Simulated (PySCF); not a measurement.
# One molecule, a ladder of functionals, a line

Molecule: `CCC[AsH2]`, C3H9As.

Geometry:
```tsv
atom	x (Å)	y (Å)	z (Å)
C1	-1.315	-0.041	-1.076
C2	-0.633	-0.473	0.213
C3	0.860	-0.747	0.074
As4	1.906	0.866	-0.432
H5	-0.892	0.897	-1.469
H6	-2.393	0.119	-0.925
H7	-1.198	-0.805	-1.862
H8	-0.794	0.293	0.993
H9	-1.121	-1.388	0.594
H10	1.039	-1.491	-0.721
H11	1.269	-1.164	1.006
H12	3.253	0.301	0.005
H13	1.707	1.575	0.907
```

GIAO shieldings (ppm, equivalent atoms averaged) in PySCF 2.14.0 with density-fitted response routines on the PBE0-D3(BJ)/def2-SVP geometry, basis pcSseg-2, gas phase, non-relativistic:

| functional | exact exchange (%) | σ(C3) |
| --- | --- | --- |
| BLYP | 0 | 150.1 |
| BP86 | 0 | 155.8 |
| PBE | 0 | 156.2 |
| PBE0 | 25 | 163.2 |
| mPW1PW91 | 25 | 162.4 |
| BHandHLYP | 50 | 163.9 |
| HF | 100 | 174.5 |

(1) Fit each shielding as a line in the percentage of exact exchange.

(2) What does the line predict for B3LYP (20 %), and what does the run give?

Results:

(1) σ(C3) = 155.1 + 0.20 x (rms 2.5 ppm). The functionals also differ in their semilocal parts, which the line can't hold; Hartree–Fock has no correlation at all.

(2) σ(C3): 159.1 predicted, 156.3 computed ppm.

Time and hardware: 8 timed runs behind this (inputs of 13 atoms) took 23 to 49 s of wall time each (median 38 s), on one thread of Arm Neoverse V2. Of these: HF/pcSseg-2 NMR shielding, 23 s; BHandHLYP/pcSseg-2 NMR shielding, 37 s; BLYP/pcSseg-2 NMR shielding, 49 s; PBE/pcSseg-2 NMR shielding, 49 s. This isn't a like-for-like benchmark. The hosts were shared with other jobs, which can slow a run.
